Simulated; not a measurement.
Isolated molecules relaxed with PBE0-D4/def2-TZVP; ΔE leaves out vibrations. CBS: MP2 limit from def2 TZ/QZ plus the TZ coupled-cluster correction, frozen cores. Each species was taken in one conformer, which may not be the lowest.

`C[SiH2]SSC` + `SSS` → `CSSS` + `C[SiH2]SS`  (substitution at a C–S bond)

`C[SiH2]SSC`:

```xyz
13

C     0.756    1.298   -1.772
Si   -0.438   -0.056   -1.321
S     0.529   -1.667   -0.278
S     1.056   -0.601    1.404
C    -0.378   -0.847    2.465
H     1.531    0.922   -2.442
H     1.234    1.693   -0.873
H     0.230    2.117   -2.271
H    -1.030   -0.686   -2.534
H    -1.534    0.470   -0.463
H    -1.276   -0.432    2.008
H    -0.162   -0.308    3.391
H    -0.517   -1.904    2.685
```

`SSS`:

Cartesian coordinates in Å:
```
S -0.925 -0.295 -1.452
S -0.620 0.952 0.140
S -0.057 -0.196 1.736
H 0.327 -0.283 -1.952
H 1.275 -0.178 1.529
```

`CSSS`:

Cartesian coordinates in Å:
```
C -1.416 0.244 -0.243
S -0.452 -0.613 1.014
S 1.261 0.473 1.086
S 2.445 -0.119 -0.487
H -1.570 1.287 0.032
H -2.380 -0.267 -0.293
H -0.922 0.171 -1.211
H 3.034 -1.177 0.101
```

`C[SiH2]SS`:

```xyz
10

C     0.474   -0.527   -1.287
Si   -0.868   -0.253   -0.027
S    -0.141   -0.445    1.988
S     1.254    1.076    1.947
H     0.887   -1.534   -1.199
H     0.074   -0.402   -2.297
H     1.280    0.195   -1.145
H    -1.475    1.095   -0.183
H    -1.931   -1.290   -0.122
H     0.447    2.085    2.325
```

```json
{"species": "`C[SiH2]SSC`", "CCSD/def2-TZVPP energy (Eh)": "-1165.39690"}
{"species": "`SSS`", "CCSD/def2-TZVPP energy (Eh)": "-1194.37256"}
{"species": "`CSSS`", "CCSD/def2-TZVPP energy (Eh)": "-1233.60638"}
{"species": "`C[SiH2]SS`", "CCSD/def2-TZVPP energy (Eh)": "-1126.16403"}
```

**Question.** Work out ΔE.

**Answer.** ΔE = (-1233.60638) + (-1126.16403) − (-1165.39690) − (-1194.37256) = -0.00095 Eh = -0.6 kcal/mol. CCSD(T)/CBS gives -0.3 kcal/mol.

Largest T1 diagnostic among the species: 0.014.

Leaving LDA and LC-ωPBE aside and taking each functional with its dispersion term where it has one, the values, not all of them listed here, spread over 0.4 kcal/mol, from B2PLYP to revPBE-D4.

Wall times of runs on species here (5 to 13 atoms): revPBE-D4/def2-TZVPP single point (4 runs), 1.1 to 8 s each on 2 threads, plus one NVIDIA H100 GPU for one of the runs; LC-wPBE/def2-TZVPP single point (4 runs), 1.6 to 7 s each on 2 threads, plus one NVIDIA H100 GPU for one of the runs; PBE0-D4/def2-TZVP relaxation (4 runs), 9.5 to 41 s each on 2 threads, plus one NVIDIA H100 GPU for one of the runs; PBE0-D4/def2-TZVP vibrational analysis (4 runs), 34 s to 3.6 min each on 2 threads, plus one NVIDIA H100 GPU for one of the runs. They ran on various AMD EPYC and Arm Neoverse processors. The hosts and some GPUs were shared, so the times are rough. The program was a development build.
